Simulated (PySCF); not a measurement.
Isomers of H6O2Si3. Gas-phase values, no solvent. One relaxed conformer stands for each flexible species; it need not be the lowest. Strings in code marks are SMILES.

Quantity: electronic energy of isomers of H6O2Si3 relative to `O1[SiH2]O[SiH2][SiH2]1`, in kcal/mol.

Case: `O[SiH]1[SiH2]O[SiH2]1` (H–O–Si–Si torsion 44°). Geometry of `O1[SiH2][SiH]([SiH2]1)O` (neutral, multiplicity 1, Å):

```xyz
11

O     -1.9875    -1.5217     0.0920
Si    -0.7599    -0.6698    -0.6250
Si    -0.2348     1.5747    -0.0494
O      1.3238     1.0628     0.3086
Si     1.4515    -0.6101     0.2416
H     -2.0800    -1.4654     1.0465
H     -0.8855    -0.9595    -2.0708
H     -0.8949     2.1370     1.1569
H     -0.1987     2.6292    -1.0911
H      2.6025    -1.0001    -0.6078
H      1.6633    -1.1772     1.5984
```

Problem. Predict the electronic energy of isomers of H6O2Si3 relative to `O1[SiH2]O[SiH2][SiH2]1` from HF/6-31G* // B3LYP-D3(BJ)/def2-TZVP (PySCF).

Solution. 50.3 kcal/mol.
